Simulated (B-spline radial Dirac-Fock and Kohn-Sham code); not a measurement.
Form factor and incoherent scattering function of Ti⁺

System: the Ti⁺ ion, configuration [Ar] 3d1 4s1 4p1 (an excited configuration).

Input file task.json (cfg lists n, l and occupation; rrms is the nuclear radius in fm):

```json
{"items": [{
  "Z": 22,
  "q": 1,
  "cfg": [[1, 0, 2], [2, 0, 2], [2, 1, 6], [3, 0, 2], [3, 1, 6], [3, 2, 1], [4, 0, 1], [4, 1, 1]],
  "A": 48,
  "rrms": 3.5921,
  "do": ["scatter"],
  "s": [0.0, 0.03, 0.04, 0.05, 0.06, 0.08, 0.1, 0.12, 0.15, 0.19, 0.24, 0.3, 0.38, 0.48, 0.6, 0.76, 0.96, 1.2, 1.51, 1.9, 2.39, 3.01, 3.79],
  "pz": [0, 0.1, 0.2, 0.3, 0.4, 0.5, 0.6, 0.8, 1.0, 1.2, 1.4, 1.6, 1.8, 2.0, 2.5, 3.0, 4.0, 5.0, 7.0, 10.0, 15.0, 20.0, 30.0, 40.0, 60.0, 100.0],
  "hv_scatter": [1000, 2000, 17479.3, 30000, 50000, 200000, 500000, 1000000]
}]}
```

Command: `python xray_run.py task.json out`

Model: relativistic Hartree-Fock (Dirac-Fock) wave functions, averaged over the configuration. Program: a radial atomic solver. f₀ is the Fourier transform of the spherical electron density, S the Waller-Hartree incoherent function, and s = sin θ/λ.

| s (Å⁻¹) | f₀ | S |
| --- | --- | --- |
| 0 | 21.000 | 0.000 |
| 0.03 | 20.747 | 0.373 |
| 0.04 | 20.560 | 0.633 |
| 0.05 | 20.332 | 0.936 |
| 0.06 | 20.068 | 1.264 |
| 0.08 | 19.467 | 1.939 |
| 0.1 | 18.814 | 2.582 |
| 0.12 | 18.151 | 3.170 |
| 0.15 | 17.191 | 3.971 |
| 0.19 | 16.008 | 4.971 |
| 0.24 | 14.648 | 6.176 |
| 0.3 | 13.121 | 7.524 |
| 0.38 | 11.289 | 9.093 |
| 0.48 | 9.478 | 10.705 |
| 0.6 | 8.027 | 12.187 |
| 0.76 | 6.889 | 13.582 |
| 0.96 | 5.934 | 14.857 |
| 1.2 | 4.883 | 16.096 |
| 1.51 | 3.636 | 17.337 |
| 1.9 | 2.503 | 18.371 |
| 2.39 | 1.741 | 19.122 |
| 3.01 | 1.334 | 19.675 |
| 3.79 | 1.095 | 20.129 |

f₀ starts at the number of electrons, 21, and has fallen to half at s ≈ 0.42 Å⁻¹. The sum of ⟨r²⟩ over the electrons is 39.21 bohr².

Values without a named source are computed, but for edge energies of neutral atoms, which are taken from tables.
